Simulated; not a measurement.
`FCC(F)(F)COC(F)(F)F` + H–F → `FCC(F)(F)CF` + `OC(F)(F)F`  (substitution at a C–O bond)

Gas-phase electronic energies from the program, PBE0-D4/def2-TZVP geometries. CCSD(T)/CBS is the MP2 limit (def2-TZVPP, def2-QZVPP) plus CCSD(T) − MP2 in def2-TZVPP, frozen cores. This one scheme is used for every species. Functionals use def2-TZVPP. One conformer a species, not always the lowest.

`FCC(F)(F)COC(F)(F)F`:

```xyz
15

F    -1.641   -0.744    1.700
C    -1.790    0.345    0.879
C    -1.279    0.006   -0.505
F    -1.408    1.122   -1.264
F    -2.058   -0.956   -1.061
C     0.143   -0.504   -0.564
O     0.967    0.484    0.036
C     2.279    0.208    0.068
F     2.895    1.215    0.659
F     2.796    0.052   -1.157
F     2.548   -0.914    0.746
H    -1.218    1.183    1.283
H    -2.849    0.604    0.807
H     0.204   -1.446   -0.016
H     0.412   -0.657   -1.612
```

H–F:

Cartesian coordinates in Å:
```
F -0.162 0.193 -0.385
H 0.162 -0.193 0.385
```

`FCC(F)(F)CF`:

Cartesian coordinates in Å:
```
F -1.395 0.914 1.092
C -0.144 0.368 1.237
C 0.142 -0.558 0.074
F -0.717 -1.609 0.096
F 1.393 -1.051 0.259
C 0.031 0.075 -1.296
F 0.867 1.160 -1.368
H 0.599 1.168 1.252
H -0.104 -0.207 2.164
H 0.325 -0.661 -2.048
H -0.998 0.400 -1.462
```

`OC(F)(F)F`:

```xyz
6

O    -0.279   -0.740   -0.751
C     0.162    0.034    0.251
F     0.867    1.084   -0.192
F     0.937   -0.693    1.033
F    -0.841    0.532    0.987
H    -0.846   -0.217   -1.328
```

Question: Is it downhill or uphill in electronic energy at CCSD(T)/CBS, and by how much? (An estimate is asked.)

Answer: Computed: Uphill: ΔE = +2.3 kcal/mol.

Question: What do these levels give: CAM-B3LYP-D4, PBE, r2SCAN, r2SCAN0, CCSD/def2-TZVPP, HF/def2-QZVPP? (An estimate is asked.)

Answer: The calculation gave: CAM-B3LYP-D4 -0.2, PBE -1.7, r2SCAN -0.9, r2SCAN0 -0.4, CCSD/def2-TZVPP 1.2, HF/def2-QZVPP -2.5 kcal/mol.

Largest T1 diagnostic among the species: 0.012.

The D4 term adds +2.1 kcal/mol with B3LYP and +1.3 kcal/mol with PBE0; it sums over pairs of atoms, weighted by their polarisabilities, and B3LYP, whose exchange is more repulsive, gets the larger term. In def2-TZVPP, CCSD(T) changes the Hartree–Fock value by +4.4 kcal/mol (the triples alone add +0.6 kcal/mol) and MP2 changes it by +5.4 kcal/mol.

B3LYP here is the variant with VWN-RPA as its local correlation; programs differ in this.

Wall-clock times of runs on species here (2 to 15 atoms): CCSD(T)/def2-QZVPP single point, 0.75 s on 2 threads; PBE0-D4/def2-TZVPP single point (4 runs), 0.15 to 3.7 s each on 2 to 4 threads, plus one NVIDIA H100 GPU for one of the runs; PBE0-D4/def2-TZVP relaxation (4 runs), 0.76 s to 2 min each on 2 to 4 threads, plus one NVIDIA H100 GPU for one of the runs; PBE0-D4/def2-TZVP vibrational analysis (4 runs), 1.2 s to 3.1 min each on 2 to 4 threads, plus one NVIDIA H100 GPU for one of the runs. They ran on AMD EPYC 7R13 or Arm Neoverse V2 (where recorded). Some hosts and some GPUs were shared with other jobs. The program was a development build.
